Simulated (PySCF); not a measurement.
# A survey of ²⁹Si NMR shifts

Theory: GFN2-xTB structure, NMR shieldings at PBE0/pcSseg-1/GIAO, in PySCF 2.14 (fast rotation and ring inversion assumed for equivalent nuclei, no relativistic terms, in vacuum, one conformer).

Shieldings were converted by a linear fit to measured shifts: ²⁹Si (scatter 8.9 ppm rms, 25.8 ppm with the 6 outliers that the fit left out vs TMS, solution or neat liquid). A few per cent of atoms miss by over 2 rms, more outside the fitted compound classes.

Task: Give the ²⁹Si shifts of `FC(F)(F)[SiH2]n1cccc1`, `C[SiH]1[SiH2][SiH2]O[SiH2][SiH2]1`, `O=C([SiH3])[SiH2][SiH2][SiH2][SiH3]`, `C[Si@H]1[SiH2][Si@@H](O[SiH3])[SiH2]1`, `CC(C)CS[SiH3]`, `C#C/C([SiH3])=C/[SiH2]P`, `[SiH3]OC[SiH]1[SiH2][SiH2][SiH2]1`, `C[Si@H]1[SiH2]O[SiH2][SiH2][SiH2]1`, `C#C[SiH2][Si@@H](P)C=C`, `N#C[C@H]1C[Si@H](C(F)(F)F)C1`.

Result: 
```csv
compound,environment,δ (ppm)
FC(F)(F)[SiH2]n1cccc1,"silicon bonded to C, N, 2 H",-42.3
[CH3:1][SiH:2]1[SiH2:3][SiH2:4][O:5][SiH2:6][SiH2:7]1,"Si4/6: silicon bonded to O, Si, 2 H, in a 6-membered ring (×2)",-28.7
[CH3:1][SiH:2]1[SiH2:3][SiH2:4][O:5][SiH2:6][SiH2:7]1,"Si2: silicon bonded to C, 2 Si, H, in a 6-membered ring",-75.9
[CH3:1][SiH:2]1[SiH2:3][SiH2:4][O:5][SiH2:6][SiH2:7]1,"Si3/7: silicon bonded to 2 Si, 2 H, in a 6-membered ring (×2)",-115.9
[O:1]=[C:2]([SiH3:3])[SiH2:4][SiH2:5][SiH2:6][SiH3:7],"Si4: silicon bonded to C, Si, 2 H",-66.8
[O:1]=[C:2]([SiH3:3])[SiH2:4][SiH2:5][SiH2:6][SiH3:7],"Si3: silicon bonded to C, 3 H",-69.4
[O:1]=[C:2]([SiH3:3])[SiH2:4][SiH2:5][SiH2:6][SiH3:7],"Si7: silicon bonded to Si, 3 H",-94.1
[O:1]=[C:2]([SiH3:3])[SiH2:4][SiH2:5][SiH2:6][SiH3:7],"Si6: silicon bonded to 2 Si, 2 H",-104.1
[O:1]=[C:2]([SiH3:3])[SiH2:4][SiH2:5][SiH2:6][SiH3:7],"Si5: silicon bonded to 2 Si, 2 H",-111.3
[CH3:1][Si@H:2]1[SiH2:3][Si@@H:4]([O:5][SiH3:6])[SiH2:7]1,"Si4: silicon bonded to O, 2 Si, H, in a 4-membered ring",11.5
[CH3:1][Si@H:2]1[SiH2:3][Si@@H:4]([O:5][SiH3:6])[SiH2:7]1,"Si6: silicon bonded to O, 3 H",-43.6
[CH3:1][Si@H:2]1[SiH2:3][Si@@H:4]([O:5][SiH3:6])[SiH2:7]1,"Si2: silicon bonded to C, 2 Si, H, in a 4-membered ring",-53.2
[CH3:1][Si@H:2]1[SiH2:3][Si@@H:4]([O:5][SiH3:6])[SiH2:7]1,"Si3/7: silicon bonded to 2 Si, 2 H, in a 4-membered ring (×2)",-81.4
CC(C)CS[SiH3],"silicon bonded to S, 3 H",-40.4
[CH:1]#[C:2]/[C:3]([SiH3:4])=[CH:5]/[SiH2:6][PH2:7],"Si6: silicon bonded to C, P, 2 H",-57.9
[CH:1]#[C:2]/[C:3]([SiH3:4])=[CH:5]/[SiH2:6][PH2:7],"Si4: silicon bonded to C, 3 H",-68.4
[SiH3:1][O:2][CH2:3][SiH:4]1[SiH2:5][SiH2:6][SiH2:7]1,"Si1: silicon bonded to O, 3 H",-33.9
[SiH3:1][O:2][CH2:3][SiH:4]1[SiH2:5][SiH2:6][SiH2:7]1,"Si4: silicon bonded to C, 2 Si, H, in a 4-membered ring",-35.2
[SiH3:1][O:2][CH2:3][SiH:4]1[SiH2:5][SiH2:6][SiH2:7]1,"Si5/7: silicon bonded to 2 Si, 2 H, in a 4-membered ring (×2)",-76.4
[SiH3:1][O:2][CH2:3][SiH:4]1[SiH2:5][SiH2:6][SiH2:7]1,"Si6: silicon bonded to 2 Si, 2 H, in a 4-membered ring",-87.8
[CH3:1][Si@H:2]1[SiH2:3][O:4][SiH2:5][SiH2:6][SiH2:7]1,"Si3: silicon bonded to O, Si, 2 H, in a 6-membered ring",-27.7
[CH3:1][Si@H:2]1[SiH2:3][O:4][SiH2:5][SiH2:6][SiH2:7]1,"Si5: silicon bonded to O, Si, 2 H, in a 6-membered ring",-29.6
[CH3:1][Si@H:2]1[SiH2:3][O:4][SiH2:5][SiH2:6][SiH2:7]1,"Si2: silicon bonded to C, 2 Si, H, in a 6-membered ring",-89.1
[CH3:1][Si@H:2]1[SiH2:3][O:4][SiH2:5][SiH2:6][SiH2:7]1,"Si7: silicon bonded to 2 Si, 2 H, in a 6-membered ring",-112.4
[CH3:1][Si@H:2]1[SiH2:3][O:4][SiH2:5][SiH2:6][SiH2:7]1,"Si6: silicon bonded to 2 Si, 2 H, in a 6-membered ring",-125.4
[CH:1]#[C:2][SiH2:3][Si@@H:4]([PH2:5])[CH:6]=[CH2:7],"Si4: silicon bonded to C, P, Si, H",-46.8
[CH:1]#[C:2][SiH2:3][Si@@H:4]([PH2:5])[CH:6]=[CH2:7],"Si3: silicon bonded to C, Si, 2 H",-82.3
N#C[C@H]1C[Si@H](C(F)(F)F)C1,"silicon bonded to 3 C, H, in a 4-membered ring",-14.1
```

Run times: 10 timed runs behind this (PBE0/pcSseg-1 NMR shielding; inputs of 16 to 19 atoms) took 28 to 67 s of wall time each (median 38 s), on one thread of various Arm Neoverse and Intel Xeon processors. The hosts were shared, so the times are rough.
